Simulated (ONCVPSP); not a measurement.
# Pa (Z = 91): excitation energies, all-electron against ONCV

```json
{"Element": "Pa (Z = 91)", "Generator": "ONCVPSP 4.0.1", "Type": "optimised norm-conserving Vanderbilt (ONCV)", "Functional": "PW91", "Relativity": "fully relativistic", "Frozen core": "[Xe] 4f14 5d10", "Valence charge": "13", "Reference configuration": "5f2 6s2 6p6 6d1 7s2", "Partial waves": "6s+7s: rc 2.25 bohr, ncon 4, nbas 8, qcut 4.4 1/bohr, 2 projectors; 6p: rc 2.20 bohr, ncon 4, nbas 9, qcut 3.1 1/bohr, 2 projectors, debl 1.3 Ha; 6d: rc 4.00 bohr, ncon 4, nbas 8, qcut 4.6 1/bohr, 3 projectors, debl 2.4 Ha; 5f: rc 1.55 bohr, ncon 5, nbas 10, qcut 11.1 1/bohr, 2 projectors, debl 1.2 Ha", "Local potential": "polynomial inside 1.00 bohr (lpopt 5, dvloc0 1 Ha)", "Core correction": "Teter function fitted to the true core (icmod 2), fcfact 0.45"}
```

Open shells are filled in proportion to 2j + 1.

Energies are relative to the spin-unpolarised reference configuration 5f2 6s2 6p6 6d1 7s2; without spin polarisation the order of configurations can differ from experiment. Not all tests gave a result: 1 of 4 tests not solved or not reliable.

```tsv
valence configuration	charge	ΔE all-electron (eV)	error AE − PS (meV)
5f2 6s2 6p6 6d1 7s1	+1	6.643	-0.3
5f2 6s2 6p6 6d1 7s0	+2	18.501	-1.9
5f3 6s2 6p6 6d1 7s0	+1	8.855	+12
```

Note: ghosts flagged at negative energy: s at -340.3 eV, p3/2 at -137.3 eV, p1/2 at -96.0 eV; GHOST(+) flagged for d5/2 at 68.0 eV, d3/2 at 79.0 eV. A true bound ghost makes a file unfit for plane-wave use.

Timing: the ONCVPSP run behind this took 9.4 s (wall time) on one thread (processor not recorded).
